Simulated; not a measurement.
Reaction (silylene formation by 1,1-elimination): `C[Si](N)(S)Cl` → `C[Si]Cl` + `NS`

Computed with an electronic-structure code on PBE0-D4/def2-TZVP structures; ΔE is electronic, products minus reactants. CBS: MP2 limit from def2 TZ/QZ plus the TZ coupled-cluster correction, frozen cores. This one scheme is used for every species. One conformer a species, not always the lowest.

| species | CCSD(T)/def2-TZVPP energy (Eh) |
| --- | --- |
| `C[Si](N)(S)Cl` | -1242.97315 |
| `C[Si]Cl` | -788.62639 |
| `NS` | -454.18539 |

Work out ΔE.

ΔE = (-788.62639) + (-454.18539) − (-1242.97315) = 0.16137 Eh = +4.39 eV. CCSD(T)/CBS gives +4.46 eV.

Largest T1 diagnostic among the species: 0.012.

From PBE to PBE0 (25 % exact exchange), in def2-TZVPP and without D4, ΔE moves by +0.23 eV. The D4 term adds +0.23 eV with B3LYP and +0.13 eV with PBE0; it sums over pairs of atoms, weighted by their polarisabilities, and B3LYP, whose exchange is more repulsive, gets the larger term.

B3LYP here is the variant with VWN-RPA as its local correlation; programs differ in this.

Wall-clock times of runs on species here (5 to 11 atoms): PBE0-D4/def2-TZVPP single point (3 runs), 0.65 to 4.4 s each on 2 to 4 threads; PBE0-D4/def2-TZVP vibrational analysis (2 runs), 9 to 89 s each on 2 threads. They ran on AMD EPYC 7R13 or Arm Neoverse V1 (where recorded). Some hosts were shared, and the program was a development build.
